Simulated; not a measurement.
**Nudged elastic band run: CH$_{4}$ClFSSi$_{2}$**

input.yaml

```yaml
crystal:
  periodic: [false, false, false]
  atoms:
    - { symbol: F, position_ang: [-1.590168, -0.771328, 1.461552] }
    - { symbol: Si, position_ang: [-1.287987, 0.645248, 0.757914] }
    - { symbol: Cl, position_ang: [-0.390394, 1.876084, 2.155278] }
    - { symbol: C, position_ang: [-0.080485, 0.363521, -0.659418] }
    - { symbol: Si, position_ang: [1.326777, -0.91574, -0.529737] }
    - { symbol: S, position_ang: [-0.333293, 1.252363, -2.017128] }
    - { symbol: H, position_ang: [-2.550884, 1.255219, 0.308711] }
    - { symbol: H, position_ang: [0.743693, -2.250152, -0.828578] }
    - { symbol: H, position_ang: [1.854474, -0.923225, 0.858951] }
    - { symbol: H, position_ang: [2.391368, -0.58329, -1.504647] }
basis:
  gaussian: { orbitals: "6-31G*" }
hamiltonian:
  xc: b3lyp
neb:
  order_check: false
  images: 7
  f_tol: 0.03
  max_iterations: 38
  final_atoms:
    - { symbol: F, position_ang: [-1.81118409, -0.64253798, 1.00858473] }
    - { symbol: Si, position_ang: [-1.10537282, 0.76783895, 0.6879392] }
    - { symbol: Cl, position_ang: [-0.52689074, 1.62471278, 2.48423738] }
    - { symbol: C, position_ang: [0.41066055, 0.46662545, -0.33488746] }
    - { symbol: Si, position_ang: [1.08132336, -1.24403591, -0.63949447] }
    - { symbol: S, position_ang: [0.01737177, -0.14875621, -2.10582607] }
    - { symbol: H, position_ang: [-2.10689596, 1.65002438, 0.05973727] }
    - { symbol: H, position_ang: [0.43785982, -2.41198415, -0.00753252] }
    - { symbol: H, position_ang: [2.54247232, -1.38823916, -0.81506624] }
    - { symbol: H, position_ang: [1.14375679, 1.27505184, -0.3347938] }
  initial_path:
    images:
      - { positions_ang: [[-1.590168, -0.771328, 1.461552], [-1.287987, 0.645248, 0.757914], [-0.390394, 1.876084, 2.155278], [-0.080485, 0.363521, -0.659418], [1.326777, -0.91574, -0.529737], [-0.333293, 1.252363, -2.017128], [-2.550884, 1.255219, 0.308711], [0.743693, -2.250152, -0.828578], [1.854474, -0.923225, 0.858951], [2.391368, -0.58329, -1.504647]] }
      - { positions_ang: [[-1.55459098, -0.78689243, 1.44793841], [-1.24523859, 0.63163633, 0.73534418], [-0.35635505, 1.86346617, 2.12481752], [-0.03571802, 0.34309634, -0.67996199], [1.31796346, -0.94818313, -0.52103334], [-0.27083915, 1.2199516, -2.05643171], [-2.50172335, 1.25712083, 0.3007592], [0.75049149, -2.27950397, -0.81620671], [1.83639783, -0.95162196, 0.88579797], [2.14271335, -0.40036978, -1.41812554]] }
      - { positions_ang: [[-1.51901396, -0.80245685, 1.43432483], [-1.20249017, 0.61802466, 0.71277436], [-0.3223161, 1.85084833, 2.09435704], [0.00904896, 0.32267169, -0.70050598], [1.30914992, -0.98062626, -0.51232967], [-0.2083853, 1.18754019, -2.09573542], [-2.45256269, 1.25902267, 0.29280741], [0.75728999, -2.30885594, -0.80383541], [1.81832166, -0.98001893, 0.91264493], [1.89405869, -0.21744956, -1.33160408]] }
      - { positions_ang: [[-1.48343694, -0.81802128, 1.42071124], [-1.15974176, 0.60441299, 0.69020453], [-0.28827715, 1.8382305, 2.06389655], [0.05381594, 0.30224703, -0.72104997], [1.30033639, -1.01306939, -0.50362601], [-0.14593145, 1.15512879, -2.13503912], [-2.40340204, 1.2609245, 0.28485561], [0.76408848, -2.33820791, -0.79146412], [1.80024549, -1.00841589, 0.9394919], [1.64540404, -0.03452934, -1.24508262]] }
      - { positions_ang: [[-1.44785991, -0.8335857, 1.40709766], [-1.11699334, 0.59080131, 0.66763471], [-0.2542382, 1.82561266, 2.03343607], [0.09858292, 0.28182237, -0.74159396], [1.29152285, -1.04551252, -0.49492235], [-0.0834776, 1.12271739, -2.17434283], [-2.35424139, 1.26282634, 0.27690382], [0.77088698, -2.36755988, -0.77909282], [1.78216932, -1.03681285, 0.96633887], [1.39674938, 0.14839089, -1.15856116]] }
      - { positions_ang: [[-1.53869096, -0.78582377, 1.30746943], [-1.11408821, 0.63506072, 0.67271083], [-0.32240133, 1.77538769, 2.1461364], [0.17660233, 0.32802314, -0.63991734], [1.23897298, -1.09514337, -0.53106538], [-0.05826526, 0.80484899, -2.15721364], [-2.29240503, 1.35962585, 0.22261218], [0.68763019, -2.37866595, -0.58620275], [1.97224507, -1.12466943, 0.52098759], [1.33350123, 0.43005613, -0.95261932]] }
      - { positions_ang: [[-1.629522, -0.73806184, 1.20784119], [-1.11118308, 0.67932013, 0.67778695], [-0.39056447, 1.72516272, 2.25883672], [0.25462174, 0.37422391, -0.53824071], [1.18642311, -1.14477421, -0.56720841], [-0.03305292, 0.48698059, -2.14008445], [-2.23056867, 1.45642536, 0.16832054], [0.6043734, -2.38977201, -0.39331267], [2.16232082, -1.21252601, 0.07563631], [1.27025309, 0.71172136, -0.74667748]] }
      - { positions_ang: [[-1.72035305, -0.69029991, 1.10821296], [-1.10827795, 0.72357954, 0.68286307], [-0.4587276, 1.67493775, 2.37153705], [0.33264114, 0.42042468, -0.43656409], [1.13387323, -1.19440506, -0.60335144], [-0.00784057, 0.16911219, -2.12295526], [-2.16873232, 1.55322487, 0.11402891], [0.52111661, -2.40087808, -0.2004226], [2.35239657, -1.30038259, -0.36971497], [1.20700494, 0.9933866, -0.54073564]] }
      - { positions_ang: [[-1.81118409, -0.64253798, 1.00858473], [-1.10537282, 0.76783895, 0.6879392], [-0.52689074, 1.62471278, 2.48423738], [0.41066055, 0.46662545, -0.33488746], [1.08132336, -1.24403591, -0.63949447], [0.01737177, -0.14875621, -2.10582607], [-2.10689596, 1.65002438, 0.05973727], [0.43785982, -2.41198415, -0.00753252], [2.54247232, -1.38823916, -0.81506624], [1.14375679, 1.27505184, -0.3347938]] }
```

Launched with:

```bash
$ dft run input.yaml --threads 2 --pin off --max-ram 3072MiB --backend cpu --events-out ev --progress --plain --runs-dir out
```

Output, in part (warnings, iteration lines, the closing report on the highest movable image, with atoms numbered from 0):

```
NEB end point (image 0): max|allowed force component| = 5.633e-3 eV/Å (the criterion of neb.relax_end_points is 1.000e-2)
NEB end point (image 8): max|allowed force component| = 1.092e-2 eV/Å (the criterion of neb.relax_end_points is 1.000e-2)
NEB iter   1: max|band force component| = 9.821e0 eV/Å  barrier→ = 4.8507 eV  barrier← = 5.7721 eV  Δτ_max = 0.1970 Å  (262 SCF iters)
NEB iter   2: max|band force component| = 3.872e0 eV/Å  barrier→ = 3.7434 eV  barrier← = 4.6648 eV  Δτ_max = 0.2000 Å  (230 SCF iters)
NEB iter   3: max|band force component| = 1.998e0 eV/Å  barrier→ = 2.8511 eV  barrier← = 3.7725 eV  Δτ_max = 0.1988 Å  (231 SCF iters)
NEB iter   4: max|band force component| = 1.128e0 eV/Å  barrier→ = 2.4619 eV  barrier← = 3.3833 eV  Δτ_max = 0.1998 Å  (230 SCF iters)
NEB iter   5: max|band force component| = 9.858e-1 eV/Å  barrier→ = 2.4347 eV  barrier← = 3.3561 eV  Δτ_max = 0.2000 Å  (226 SCF iters)
NEB iter   6: max|band force component| = 6.067e-1 eV/Å  barrier→ = 2.3772 eV  barrier← = 3.2986 eV  Δτ_max = 0.1993 Å  (221 SCF iters)
NEB iter   7: max|band force component| = 1.150e0 eV/Å  barrier→ = 2.1966 eV  barrier← = 3.1180 eV  CI = image 4  Δτ_max = 0.1989 Å  (221 SCF iters)
NEB iter   8: max|band force component| = 1.002e0 eV/Å  barrier→ = 2.2606 eV  barrier← = 3.1820 eV  CI = image 4  Δτ_max = 0.1979 Å  (216 SCF iters)
NEB iter   9: max|band force component| = 8.606e-1 eV/Å  barrier→ = 2.1963 eV  barrier← = 3.1177 eV  CI = image 4  Δτ_max = 0.2000 Å  (216 SCF iters)
NEB iter  10: max|band force component| = 6.714e-1 eV/Å  barrier→ = 2.0081 eV  barrier← = 2.9295 eV  CI = image 4  Δτ_max = 0.1996 Å  (213 SCF iters)
NEB iter  11: max|band force component| = 5.733e-1 eV/Å  barrier→ = 1.8982 eV  barrier← = 2.8196 eV  CI = image 4  Δτ_max = 0.1546 Å  (218 SCF iters)
NEB iter  12: max|band force component| = 7.413e-1 eV/Å  barrier→ = 1.8542 eV  barrier← = 2.7756 eV  CI = image 4  Δτ_max = 0.0776 Å  (226 SCF iters)
NEB iter  13: max|band force component| = 8.344e-1 eV/Å  barrier→ = 1.8114 eV  barrier← = 2.7328 eV  CI = image 4  Δτ_max = 0.0387 Å  (219 SCF iters)
NEB iter  14: max|band force component| = 8.209e-1 eV/Å  barrier→ = 1.8084 eV  barrier← = 2.7298 eV  CI = image 4  Δτ_max = 0.0386 Å  (214 SCF iters)
NEB iter  15: max|band force component| = 4.889e-1 eV/Å  barrier→ = 1.7943 eV  barrier← = 2.7157 eV  CI = image 4  Δτ_max = 0.0770 Å  (211 SCF iters)
NEB iter  16: max|band force component| = 4.762e-1 eV/Å  barrier→ = 1.7674 eV  barrier← = 2.6888 eV  CI = image 4  Δτ_max = 0.0778 Å  (221 SCF iters)
NEB iter  17: max|band force component| = 2.742e-1 eV/Å  barrier→ = 1.7749 eV  barrier← = 2.6963 eV  CI = image 4  Δτ_max = 0.0770 Å  (220 SCF iters)
NEB iter  18: max|band force component| = 2.805e-1 eV/Å  barrier→ = 1.7826 eV  barrier← = 2.7040 eV  CI = image 4  Δτ_max = 0.0753 Å  (219 SCF iters)
NEB iter  19: max|band force component| = 3.040e-1 eV/Å  barrier→ = 1.7949 eV  barrier← = 2.7163 eV  CI = image 4  Δτ_max = 0.0587 Å  (220 SCF iters)
NEB iter  20: max|band force component| = 2.593e-1 eV/Å  barrier→ = 1.8078 eV  barrier← = 2.7292 eV  CI = image 4  Δτ_max = 0.0778 Å  (214 SCF iters)
NEB iter  21: max|band force component| = 2.913e-1 eV/Å  barrier→ = 1.8239 eV  barrier← = 2.7453 eV  CI = image 4  Δτ_max = 0.0792 Å  (218 SCF iters)
NEB iter  22: max|band force component| = 2.464e-1 eV/Å  barrier→ = 1.8147 eV  barrier← = 2.7361 eV  CI = image 4  Δτ_max = 0.0636 Å  (208 SCF iters)
NEB iter  23: max|band force component| = 9.129e-2 eV/Å  barrier→ = 1.8170 eV  barrier← = 2.7383 eV  CI = image 4  Δτ_max = 0.0323 Å  (216 SCF iters)
NEB iter  24: max|band force component| = 5.413e-2 eV/Å  barrier→ = 1.8148 eV  barrier← = 2.7362 eV  CI = image 4  Δτ_max = 0.0354 Å  (197 SCF iters)
NEB iter  25: max|band force component| = 5.420e-2 eV/Å  barrier→ = 1.8135 eV  barrier← = 2.7349 eV  CI = image 4  Δτ_max = 0.0177 Å  (220 SCF iters)
NEB iter  26: max|band force component| = 4.554e-2 eV/Å  barrier→ = 1.8131 eV  barrier← = 2.7345 eV  CI = image 4  Δτ_max = 0.0177 Å  (200 SCF iters)
NEB iter  27: max|band force component| = 2.948e-2 eV/Å  barrier→ = 1.8128 eV  barrier← = 2.7342 eV  CI = image 4  Δτ_max = 0.0000 Å  (404 SCF iters)
Total energy: -42932.55973052 eV, -1577.7424693624 hartree
Atom 0 at    -2.192084    -0.273844     1.290587 Å, force     0.015668     0.014476    -0.010971 eV/Å
Atom 1 at    -1.128810     0.763440     0.680789 Å, force    -0.026527    -0.010418    -0.002246 eV/Å
Atom 2 at     0.119021     1.335319     2.249271 Å, force     0.004406    -0.005838     0.004281 eV/Å
Atom 3 at    -0.165406    -0.112558    -0.676641 Å, force    -0.000327     0.006049     0.028519 eV/Å
Atom 4 at     1.262377    -1.215501    -0.318600 Å, force     0.008198    -0.032954     0.012887 eV/Å
Atom 5 at    -1.027441    -0.010717    -2.148914 Å, force    -0.004830     0.002588    -0.006684 eV/Å
Atom 6 at    -1.819455     1.955697     0.172990 Å, force     0.001285    -0.000522    -0.003078 eV/Å
Atom 7 at     1.971612    -1.827572    -1.460723 Å, force     0.002135    -0.001075    -0.007216 eV/Å
Atom 8 at     2.001551    -1.058844     0.951394 Å, force     0.003013     0.003611     0.001938 eV/Å
Atom 9 at     1.061737     0.393281    -0.737254 Å, force    -0.003021     0.024082    -0.017430 eV/Å
Dipole moment:     0.702269    -0.291329     0.164685 e Å
```

The run converged. Neighbouring images differ by up to 1.7 eV, so the band resolves the path poorly. A vibrational analysis at the climbing image gives one clearly imaginary mode, 675i cm⁻¹: a first-order saddle point. The orbitals stay closed-shell, which can raise the energy where a bond breaks towards radicals; this wasn't checked here.

Final band (atoms are numbered from 1 in the order of the input):

| image | path coordinate (Å) | energy (eV) | Si5–H10 (Å) | C4–H10 (Å) | Si5–S6 (Å) |
| --- | --- | --- | --- | --- | --- |
| 0 | 0.00 | 0.00 | 1.48 | 2.78 | 3.11 |
| 1 | 1.23 | 0.01 | 1.48 | 2.77 | 3.08 |
| 2 | 2.45 | 0.01 | 1.49 | 2.75 | 3.10 |
| 3 | 3.68 | 0.12 | 1.48 | 2.52 | 3.10 |
| 4 | 4.91 | 1.81 | 1.67 | 1.33 | 3.17 |
| 5 | 5.99 | 1.67 | 2.08 | 1.13 | 3.05 |
| 6 | 7.06 | 0.42 | 2.17 | 1.10 | 2.29 |
| 7 | 8.14 | -0.69 | 2.41 | 1.09 | 2.12 |
| 8 | 9.22 | -0.92 | 2.54 | 1.09 | 2.12 |

The run took 14 min on 2 threads of Arm Neoverse V1, with other jobs on the host, peak memory 0.31 GiB.
